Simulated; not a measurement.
Gas-phase electronic energies from the program, PBE0-D4/def2-TZVP geometries. CCSD(T)/CBS adds triple-zeta CCSD(T) − MP2 to the extrapolated MP2 energy (def2 sets, frozen cores). This one scheme is used for every species. Functionals use def2-TZVPP. B3LYP here is the variant with VWN-RPA as its local correlation; programs differ in this. For Ge outer-core shells are correlated without core-valence functions, which leaves a few kJ/mol of doubt a bond. Scalar relativity is left out up to krypton. One conformer a species, not always the lowest.

Consider the ligand exchange at the Si–S bond: `O[SiH2][S][GeH3]` + `NC=O` → `O=CN[SiH2]O` + `[SH][GeH3]`.

`O[SiH2][S][GeH3]`:

```xyz
10

O     1.984    1.364    0.274
Si    1.062    0.614   -0.857
S    -1.025    0.983   -0.624
Ge   -1.537   -0.842    0.546
H     1.741    1.254    1.195
H     1.263   -0.860   -0.816
H     1.492    1.182   -2.151
H    -2.955   -0.613    1.082
H    -1.482   -2.080   -0.359
H    -0.544   -1.003    1.710
```

`NC=O`:

Z-matrix (Å, degrees):
```
N
C 1 1.351
H 1 1.003 2 121.3
H 1 1.006 2 119.3 3 -180.0
O 2 1.206 1 125.0 3 180.0
H 2 1.107 1 112.3 3 -0.0
```

`O=CN[SiH2]O`:

Z-matrix (Å, degrees):
```
Si
O 1 1.632
N 1 1.763 2 111.6
H 1 1.479 2 107.8 3 -115.2
H 1 1.480 2 112.4 3 121.3
H 2 0.962 1 113.4 3 -59.1
C 3 1.352 1 117.5 2 56.2
H 3 1.008 1 124.8 2 -121.2
O 7 1.215 3 122.3 1 -0.9
H 7 1.104 3 115.5 1 179.3
```

`[SH][GeH3]`:

```xyz
6

S     1.343    0.953    0.504
Ge   -0.297   -0.247   -0.400
H     0.895    0.815    1.763
H    -1.659    0.400   -0.107
H    -0.275   -1.684    0.145
H    -0.007   -0.237   -1.905
```

```csv
level,ΔE (kcal/mol)
B3LYP-D4,-0.1
HF/def2-TZVPP,-2.6
```

Question: What does CCSD(T)/CBS give? (An estimate is asked.)

Answer: the program gave: -0.5 kcal/mol. The listed levels differ from it by 0.4, -2.1 kcal/mol.

Largest T1 diagnostic among the species: 0.016.

In def2-TZVPP, CCSD(T) changes the Hartree–Fock value by +1.0 kcal/mol (the triples alone add +0.4 kcal/mol) and MP2 changes it by +2.2 kcal/mol.

CCSD(T)/CBS has its own doubt, a few kJ/mol and more with outer-core shells, so smaller differences from it don't rank the levels.

Wall times of runs on species here (6 to 10 atoms): PBE0-D4/def2-TZVPP single point (4 runs), 0.3 to 3.7 s each; B3LYP-D4/def2-TZVPP single point (4 runs), 0.4 to 6.5 s each; PBE0-D4/def2-TZVP relaxation (4 runs), 1.9 to 64 s each; PBE0-D4/def2-TZVP vibrational analysis (2 runs), 7 to 33 s each; CCSD(T)/def2-TZVPP single point (4 runs), 1.8 s to 3 min each. They ran on 2 to 4 threads of AMD EPYC 9R45 or Arm Neoverse N1 (where recorded). Some hosts were shared, and the program was a development build.
